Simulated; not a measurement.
Values are calculated unless marked as measured or tabulated.
Bk+, configuration [Rn] 5f9 7s1. Level of theory: scalar-relativistic Kohn-Sham, AM05, spin-unpolarised, spherical densities, finite nucleus; Fermi nuclear charge, rms radius 5.82 fm (estimated from 0.836 A^(1/3) + 0.57 fm) (a radial shooting solver on a logarithmic mesh with Libxc functionals).

Local quantities along the radius. ELF = 1/(1 + alpha^2) is the electron localisation function; alpha = (tau - tau_W)/tau_unif compares the Pauli kinetic energy density with that of the uniform gas. tau is taken from the large components.

| r (bohr) | ELF | alpha |
|---|---|---|
| 0.0007171 | 1.000 | 0.01733 |
| 0.0009955 | 1.000 | 0.02021 |
| 0.001382 | 0.999 | 0.02457 |
| 0.001918 | 0.999 | 0.03157 |
| 0.002663 | 0.998 | 0.04358 |
| 0.003697 | 0.996 | 0.06612 |
| 0.005173 | 0.987 | 0.1149 |
| 0.007181 | 0.951 | 0.2282 |
| 0.009969 | 0.791 | 0.5144 |
| 0.01384 | 0.453 | 1.099 |
| 0.01921 | 0.345 | 1.379 |
| 0.02667 | 0.574 | 0.8611 |
| 0.03702 | 0.746 | 0.5836 |
| 0.05139 | 0.581 | 0.8495 |
| 0.07134 | 0.352 | 1.358 |
| 0.09904 | 0.626 | 0.7734 |
| 0.1375 | 0.626 | 0.7737 |
| 0.1908 | 0.318 | 1.466 |
| 0.2671 | 0.680 | 0.6864 |
| 0.3707 | 0.560 | 0.8871 |
| 0.5146 | 0.340 | 1.392 |
| 0.7144 | 0.636 | 0.7572 |
| 0.9918 | 0.440 | 1.128 |
| 1.377 | 0.491 | 1.018 |
| 1.911 | 0.466 | 1.071 |
| 2.653 | 0.159 | 2.297 |
| 3.683 | 0.103 | 2.954 |
| 5.113 | 0.286 | 1.581 |
| 7.097 | 0.272 | 1.636 |
| 9.853 | 0.029 | 5.742 |

On this mesh the ELF has minima near r = 0.019, 0.071, 0.19, 0.44, 1.2, 3.1 bohr, which separate the shells, and maxima near 0.037 (0.75), 0.12 (0.70), 0.31 (0.71), 0.71 (0.64), 1.6 (0.53), 6.0 (0.34).

Timing: the run behind this took 0.27 s (wall time) on one thread of Arm Neoverse N1. The host was shared with other jobs, which can slow a run.
